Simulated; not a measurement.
Rb III, configuration [Ar] 3d10 4s2 4p5 (the NIST ground configuration). Method: Dirac Kohn-Sham, LDA (Slater exchange, Perdew-Wang correlation), spin-unpolarised, spherical densities, point nucleus; open shells fill j = l - 1/2 first; computed with a radial shooting solver on a logarithmic mesh with Libxc functionals.

Normalised radial functions P(r) = r R(r) (large component), r in bohr:

r,3p3/2,3d5/2,5s1/2
0.001573,0.0015,0.0000,0.0147
0.002098,0.0026,0.0000,0.0190
0.002798,0.0045,0.0000,0.0244
0.003703,0.0077,0.0000,0.0309
0.004938,0.0133,0.0001,0.0388
0.006587,0.0229,0.0002,0.0479
0.008785,0.0389,0.0006,0.0577
0.01172,0.0652,0.0013,0.0672
0.01563,0.1073,0.0030,0.0744
0.02068,0.1701,0.0064,0.0762
0.02758,0.2648,0.0140,0.0687
0.03678,0.3946,0.0298,0.0469
0.04906,0.5538,0.0614,0.0081
0.06543,0.7148,0.1213,-0.0452
0.08727,0.8153,0.2274,-0.0995
0.1164,0.7585,0.3990,-0.1284
0.154,0.4597,0.6372,-0.1022
0.2054,-0.1181,0.9344,-0.0067
0.274,-0.8284,1.2148,0.1234
0.3654,-1.3735,1.3700,0.2003
0.4874,-1.4844,1.3129,0.1377
0.65,-1.1539,1.0483,-0.0625
0.8601,-0.6583,0.6888,-0.2713
1.147,-0.2556,0.3492,-0.3263
1.53,-0.0631,0.1297,-0.1238
2.041,-0.0088,0.0323,0.2498
2.722,-0.0006,0.0048,0.5589
3.63,0.0000,0.0004,0.5999
4.803,0.0000,0.0000,0.4042
6.406,0.0000,0.0000,0.1670
8.544,0.0000,0.0000,0.0391
11.4,0.0000,0.0000,0.0045

3p3/2: eigenvalue -241.45 eV, 1 radial node at r = 0.195 bohr, <r> = 0.523 bohr, 90 % of the charge inside 0.796 bohr. 3d5/2: eigenvalue -123.48 eV, 0 radial nodes, <r> = 0.527 bohr, 90 % of the charge inside 0.858 bohr. 5s1/2 (empty): eigenvalue -13.055 eV, 4 radial nodes at r = 0.0515, 0.209, 0.601, 1.70 bohr, <r> = 3.59 bohr, 90 % of the charge inside 5.16 bohr.

The run behind this took 0.12 s (wall time) on one thread (processor not recorded).
